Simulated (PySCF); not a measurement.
Structure elucidation problem

An unknown has the formula C₆H₄F₂. Its calculated NMR data are:

¹H NMR (400 MHz, computed): δ 7.62 (m, 1H), 7.13 (m, 2H), 7.09 (m, 1H).

¹³C{¹H} NMR (computed): δ 173.6 (C, 2C), 136.4 (CH), 116.7 (CH, 2C), 109.9 (CH).

PySCF 2.14 calculation with shieldings: GIAO PBE0/pcSseg-1 and coordinates at the GFN2-xTB level; one conformer, no relativistic terms, gas phase, rapidly exchanging positions averaged.

References, each an isolated molecule treated in the same way: TMS for ¹H and ¹³C.

Which of these isomers gave the spectra?
A. Fc1ccc(F)cc1
B. C#CCC#CC(F)F
C. Fc1cccc(F)c1

Answers

C. 

1. The formula gives 4 degrees of unsaturation (1 ring in the answer).
2. 4 carbon signals for 6 carbons: some carbons are equivalent by symmetry or fast rotation.
3. Carbon types of the structure: 2 × C, 4 × CH, which accounts for all hydrogens.
4. δC 173.6: aromatic carbon bearing fluorine; an ipso carbon deshielded by its heteroatom.
5. δC 136.4, 116.7, 109.9: aromatic CH.
6. δH 7.62, 7.13, 7.09: hydrogen on an aromatic CH; ring-current deshielding.

The others: Fc1ccc(F)cc1 would give 2 carbon signals, not 4; C#CCC#CC(F)F would give 6 carbon signals, not 4.

Splittings by ¹⁹F in the carbon and heteronuclear signals aren't shown, as no couplings were computed. Shifts are as computed. Against solution values, carbons near 30 ppm lie about +3 ppm off and those near 130 ppm about +5 ppm. Of 1211 compounds with measured shifts, 218 miss one by over three times the rms of a fit or turn the order of signals round; such compounds aren't used in these exercises. No couplings were computed; multiplicities are counted from neighbouring protons, with m where these are inequivalent, close in shift, in a saturated or five-membered ring or joined by F or P, and br s for small geminal =CH2 splittings.

Time and hardware: 3 timed runs behind this (PBE0/pcSseg-1 NMR shielding; inputs of 12 atoms) took 14 to 36 s of wall time each, on one thread of Arm Neoverse N1 (where recorded). Some hosts were shared with other jobs, which can slow a run.
